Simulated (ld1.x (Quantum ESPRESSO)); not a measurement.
# promethium PAW: all-electron and pseudo phase curves

promethium, PAW, made with ld1.x (Quantum ESPRESSO) 7.5 (PBE, scalar-relativistic). Core [Kr] 4d10 4f4, reference 5s2 5p6 5d1 6s2 6p0. Waves: 5s (bound): rcut 1.80, rcutus 2.35 bohr; 6s (bound): rcut 1.80, rcutus 2.35 bohr; 5p (bound): rcut 2.15, rcutus 2.95 bohr; 6p (bound, empty): rcut 2.15, rcutus 2.95 bohr; 5d (bound): rcut 3.45, rcutus 4.15 bohr; 5d channel at 3.05 Ry: rcut 3.45, rcutus 4.15 bohr. Local part: all-electron potential smoothed inside 2.85 bohr (lloc = -1). Core correction: Bessel-smoothed model core inside 1.75 bohr. Augmentation charge: PSQ, radius 1.30 bohr.

The phase is arctan(r·u′/u) with u = r·R(r), unwrapped; energies in Ry, scanned from -5 to 5 Ry. A pole is an energy at which the radial function vanishes at the test radius. The pseudo phase is shifted by a multiple of π to meet the all-electron one at the reference energy, and phase errors are pseudo minus all-electron; the curves can meet again beyond the range given. Levels narrower than the energy grid can be missing from the lists of poles.

```tsv
channel	radius (bohr)	reference energy (Ry)	poles, all-electron	poles, pseudo	unbroken range about the reference energy with phases within 0.05 rad	phase error 1 Ry above the reference energy (rad)
s	4.52	-0.29	0.20, 3.05	0.20, 3.09	below 4.5	+0.001
p	4.52	-0.10	-1.86, 0.77, 3.82	-3.09, -1.86, 0.50, 1.92	-3.1 to 0.3	-1.754
d	4.52	-0.21	-0.09, 1.89	-0.08, 1.98	below 0.3	+0.701
```

The ghost test of this file was not conclusive. Its overlap operator is not positive definite in a basis up to 400 Ry (lowest eigenvalue s -0.04, p -1.00), so the file is unfit for use: the generalised eigenproblem breaks down once the basis is large enough, and its test numbers describe a broken file.

Phases in the s channel:

```json
{"E (Ry)": "-5.00", "all-electron": "1.467", "pseudo": "1.467"}
{"E (Ry)": "-4.74", "all-electron": "1.464", "pseudo": "1.464"}
{"E (Ry)": "-4.48", "all-electron": "1.461", "pseudo": "1.461"}
{"E (Ry)": "-4.22", "all-electron": "1.457", "pseudo": "1.457"}
{"E (Ry)": "-3.96", "all-electron": "1.453", "pseudo": "1.453"}
{"E (Ry)": "-3.70", "all-electron": "1.448", "pseudo": "1.448"}
{"E (Ry)": "-3.44", "all-electron": "1.442", "pseudo": "1.442"}
{"E (Ry)": "-3.18", "all-electron": "1.438", "pseudo": "1.438"}
{"E (Ry)": "-2.92", "all-electron": "1.431", "pseudo": "1.431"}
{"E (Ry)": "-2.66", "all-electron": "1.422", "pseudo": "1.422"}
{"E (Ry)": "-2.40", "all-electron": "1.412", "pseudo": "1.412"}
{"E (Ry)": "-2.14", "all-electron": "1.400", "pseudo": "1.400"}
{"E (Ry)": "-1.88", "all-electron": "1.385", "pseudo": "1.385"}
{"E (Ry)": "-1.62", "all-electron": "1.364", "pseudo": "1.364"}
{"E (Ry)": "-1.36", "all-electron": "1.335", "pseudo": "1.335"}
{"E (Ry)": "-1.10", "all-electron": "1.288", "pseudo": "1.288"}
{"E (Ry)": "-0.84", "all-electron": "1.196", "pseudo": "1.196"}
{"E (Ry)": "-0.58", "all-electron": "0.923", "pseudo": "0.923"}
{"E (Ry)": "-0.32", "all-electron": "-0.595", "pseudo": "-0.595"}
{"E (Ry)": "-0.06", "all-electron": "-1.397", "pseudo": "-1.397"}
{"E (Ry)": "0.20", "all-electron": "-1.571", "pseudo": "-1.571"}
{"E (Ry)": "0.46", "all-electron": "-1.664", "pseudo": "-1.664"}
{"E (Ry)": "0.72", "all-electron": "-1.750", "pseudo": "-1.750"}
{"E (Ry)": "0.98", "all-electron": "-1.878", "pseudo": "-1.876"}
{"E (Ry)": "1.24", "all-electron": "-2.205", "pseudo": "-2.194"}
{"E (Ry)": "1.50", "all-electron": "-3.504", "pseudo": "-3.463"}
{"E (Ry)": "1.76", "all-electron": "-4.310", "pseudo": "-4.298"}
{"E (Ry)": "2.02", "all-electron": "-4.511", "pseudo": "-4.505"}
{"E (Ry)": "2.28", "all-electron": "-4.598", "pseudo": "-4.593"}
{"E (Ry)": "2.54", "all-electron": "-4.649", "pseudo": "-4.645"}
{"E (Ry)": "2.80", "all-electron": "-4.685", "pseudo": "-4.681"}
{"E (Ry)": "3.06", "all-electron": "-4.713", "pseudo": "-4.710"}
{"E (Ry)": "3.32", "all-electron": "-4.739", "pseudo": "-4.735"}
{"E (Ry)": "3.58", "all-electron": "-4.766", "pseudo": "-4.759"}
{"E (Ry)": "3.84", "all-electron": "-4.795", "pseudo": "-4.787"}
{"E (Ry)": "4.10", "all-electron": "-4.834", "pseudo": "-4.820"}
{"E (Ry)": "4.36", "all-electron": "-4.894", "pseudo": "-4.868"}
{"E (Ry)": "4.62", "all-electron": "-5.016", "pseudo": "-4.951"}
{"E (Ry)": "4.88", "all-electron": "-5.423", "pseudo": "-5.154"}
```

Cost: the run behind this took 4.4 s of wall time on one thread (processor not recorded).
